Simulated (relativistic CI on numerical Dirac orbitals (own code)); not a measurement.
# Magnetism of Es⁴⁺, 5f9, in a crystal field

Calculated by Dirac-Coulomb-Breit CI, separate exchange-only KLI orbitals for each configuration, model QED, valence Slater integrals scaled by 0.75, one configuration in a parametric crystal field (own radial code).

Field parameters in Wybourne normalisation. The field is a parameter set, without covalency.

S is read from ⟨S²⟩ = S(S + 1).

Powder χT (cm³ K mol⁻¹) by Van Vleck's formula, with temperature-independent terms:

| Field | 2 K | 5 K | 10 K | 20 K | 50 K | 100 K | 200 K | 300 K |
| --- | --- | --- | --- | --- | --- | --- | --- | --- |
| D3d, B20 = 4780, B40 = -3360, B43 = 3490, B60 = 460, B63 = -2080, B66 = -790 cm⁻¹ | 10.1 | 10.3 | 10.6 | 11 | 11.4 | 11.7 | 12.1 | 12.3 |
| D4h, B20 = 1380, B40 = -1820, B44 = 2790, B60 = -1070, B64 = 1490 cm⁻¹ | 4.73 | 6.23 | 7.93 | 9.49 | 11.1 | 11.9 | 12.4 | 12.5 |

Question: For D3d, B20 = 4780, B40 = -3360, B43 = 3490, B60 = 460, B63 = -2080, B66 = -790 cm⁻¹: what effective moment follows at 300 K?

Answer: μ_eff = √(8χT) = 9.92 μB. The LS value g√(J(J + 1)) of the free ion's 6H°_15/2 level is 10.65 μB. The level holds only 62 % of that term, so intermediate coupling accounts for much of any difference.
